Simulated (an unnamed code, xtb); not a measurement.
# Relative energy of two structures of C4H11BO

Structure I is `B[C@@H](CC)OC`, a singlet and structure II is a singlet given by its coordinates. Both are isolated molecules in the gas phase, relaxed with B3LYP-D3(BJ)/def2-SVP; the shapes shown needn't be the lowest conformers.

I (Å):

```yaml
atoms:
  - { symbol: C, position_ang: [0.9277, -0.3113, -0.1779] }
  - { symbol: C, position_ang: [1.8442, 0.6772, -0.9304] }
  - { symbol: C, position_ang: [2.9108, 1.2982, -0.0292] }
  - { symbol: C, position_ang: [-0.2597, -0.4237, 1.8680] }
  - { symbol: B, position_ang: [-0.0822, -0.9777, -1.1740] }
  - { symbol: O, position_ang: [0.3333, 0.3983, 0.9052] }
  - { symbol: H, position_ang: [-1.2754, -0.8442, -1.0587] }
  - { symbol: H, position_ang: [0.3512, -1.6247, -2.0970] }
  - { symbol: H, position_ang: [1.5913, -1.1151, 0.2273] }
  - { symbol: H, position_ang: [2.3143, 0.1466, -1.7744] }
  - { symbol: H, position_ang: [1.2204, 1.4767, -1.3669] }
  - { symbol: H, position_ang: [3.5882, 0.5246, 0.3696] }
  - { symbol: H, position_ang: [3.5203, 2.0311, -0.5809] }
  - { symbol: H, position_ang: [2.4400, 1.8062, 0.8243] }
  - { symbol: H, position_ang: [-0.7064, 0.2216, 2.6389] }
  - { symbol: H, position_ang: [-1.0612, -1.0621, 1.4429] }
  - { symbol: H, position_ang: [0.4815, -1.0930, 2.3539] }
```

II (Å):

```yaml
atoms:
  - { symbol: C, position_ang: [0.5496, 0.4201, 1.7624] }
  - { symbol: C, position_ang: [-0.6461, 0.8525, 0.8929] }
  - { symbol: C, position_ang: [-0.3635, 0.2855, -0.4859] }
  - { symbol: C, position_ang: [0.6657, -1.7702, -1.3055] }
  - { symbol: B, position_ang: [0.8883, -1.0972, 1.3107] }
  - { symbol: O, position_ang: [0.1034, -1.0544, -0.2153] }
  - { symbol: H, position_ang: [0.2998, -1.9970, 1.8853] }
  - { symbol: H, position_ang: [2.0476, -1.3526, 1.0213] }
  - { symbol: H, position_ang: [0.3009, 0.5025, 2.8322] }
  - { symbol: H, position_ang: [1.3971, 1.1033, 1.5772] }
  - { symbol: H, position_ang: [-1.5836, 0.4128, 1.2723] }
  - { symbol: H, position_ang: [-0.7948, 1.9436, 0.8318] }
  - { symbol: H, position_ang: [-1.2402, 0.2201, -1.1505] }
  - { symbol: H, position_ang: [0.4420, 0.8408, -1.0011] }
  - { symbol: H, position_ang: [1.5990, -1.2901, -1.6449] }
  - { symbol: H, position_ang: [-0.0620, -1.8108, -2.1308] }
  - { symbol: H, position_ang: [0.8828, -2.7842, -0.9494] }
```

Close contacts (Å): C1–C2 1.54, C1–B5 1.62, C2–C3 1.52, C3–O6 1.44, C4–O6 1.42, B5–O6 1.72, C1–H9 1.10, C1–H10 1.10, C2–H11 1.10, C2–H12 1.10, C3–H13 1.10, C3–H14 1.11, C4–H15 1.10, C4–H16 1.10, C4–H17 1.10, B5–H7 1.22, B5–H8 1.22.

Runs give these differences E(II) − E(I): GFN2-xTB −15.2 kcal/mol; HF/STO-3G −35.3 kcal/mol (at GFN2-xTB geometries); r2SCAN-D4/def2-SVP −17.1 kcal/mol (at GFN2-xTB geometries).

Estimate E(II) − E(I) at the level CCSD(T)/def2-SVP + ΔMP2/def2-TZVPP.

Calculated at CCSD(T)/def2-SVP + ΔMP2/def2-TZVPP: E(II) − E(I) = −16.4 kcal/mol, so structure II lies lower.

How the difference moves with the method:

```csv
level,geometry,E(II) − E(I) (kcal/mol),departure from the last row (kcal/mol),"job, with rough time for the two"
GFN2-xTB,GFN2-xTB,−15.2,+1.2,optimisation
HF/STO-3G,GFN2-xTB,−35.3,−18.9,"single point, 0.84 s"
r2SCAN-D4/def2-SVP,GFN2-xTB,−17.1,−0.7,"single point, 5.4 s"
B3LYP-D3(BJ)/def2-SVP,B3LYP-D3(BJ)/def2-SVP,−15.7,+0.7,"optimisation, 90 s"
HF/def2-SVP,B3LYP-D3(BJ)/def2-SVP,−10.5,+5.9,part of the CCSD(T) run
MP2/def2-SVP,B3LYP-D3(BJ)/def2-SVP,−18.6,−2.2,part of the CCSD(T) run
CCSD(T)/def2-SVP,B3LYP-D3(BJ)/def2-SVP,−17.6,−1.2,single point
CCSD(T)/def2-SVP + ΔMP2/def2-TZVPP,B3LYP-D3(BJ)/def2-SVP,−16.4,,"single point, 96 s"
```

None of the levels shown reverses the order. The largest departure from CCSD(T)/def2-SVP + ΔMP2/def2-TZVPP is that of HF/STO-3G, 18.9 kcal/mol. The last row adds to CCSD(T) the change of the MP2 difference between the two basis sets, here +1.2 kcal/mol.

With thermal terms from frequencies at re-optimised GFN2-xTB minima (ideal gas, soft modes damped towards free rotors, one conformer each, 298.15 K, 1 atm): the zero-point term adds +2.5 kcal/mol; ΔH is −15.0 and ΔG −12.5 kcal/mol.

The correlated steps freeze 6 core orbitals. Mirror images aren't counted in ΔG. Programs: unnamed code, xtb 6.7.1; the last row on 2 threads of Intel(R) Xeon(R) Platinum 8259CL CPU @ 2.50GHz (Skylake/Cascade Lake) on a shared host.
